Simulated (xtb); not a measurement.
H₄P, charge +1, singlet, geometry from GFN2-xTB; GFN2-xTB (xtb 6.7.1).

A correct input:

Here is a job for xtb.
```
$ xtb mol.xyz --gfn 2 --chrg 1 --uhf 0 --json

# file mol.xyz
5

P     -0.00000000    -0.00000000    -0.00000000
H     -0.00987336     1.28259337    -0.49515063
H      1.12686123    -0.65279636    -0.44086058
H     -1.11826107    -0.66909633    -0.43831456
H      0.00127320     0.03929932     1.37432577
```

It converges to -4.07821 Eh.

Edit:
```diff
-H     -0.00987336     1.28259337    -0.49515063
+H    -0,00987336    1.28259337   -0.49515063
```

Question: What does the program do after this edit?

Answer: A coordinate of atom 2 has a decimal comma. The run ends without an error and gives nearly the same energy, 3.5 µEh from the correct input's -4.07821 Eh.

Edit:
```diff
-$ xtb mol.xyz --gfn 2 --chrg 1 --uhf 0 --json
+$ xtb mol.xyz --gfn 2 --json
+# file .CHRG
+2
+
```

Question: What happens when this is run?

Answer: A .CHRG file left from another job sets the charge, as no --chrg was typed. The run ends without an error, but with the wrong result: -3.22384 Eh against -4.07821 Eh for the correct input (536.1 kcal/mol). Signs: gap 9.07 eV in place of 8.49 eV; gradient norm 0.049 Eh/bohr in place of 0.000 Eh/bohr.

Edit:
```diff
-H     -0.00987336     1.28259337    -0.49515063
+Hh    -0.00987336    1.28259337   -0.49515063
```

Question: Predict the outcome of the edited job.

Answer: The element symbol of atom 2 was typed as Hh. The program stops before any SCF cycle: `-1- Error: Cannot map symbol to atomic number`.

Edit:
```diff
-$ xtb mol.xyz --gfn 2 --chrg 1 --uhf 0 --json
+$ xtb mol.xyz --gfn 2 --chrg 1 --uhf 0 --alpb acetonitirle --json
```

Question: Predict the outcome of the edited job.

Answer: The solvent name is misspelt. The program stops before any SCF cycle: `-1- solv_model_loadInternalParam: solvent: 'acetonitirle' is not parametrized`.
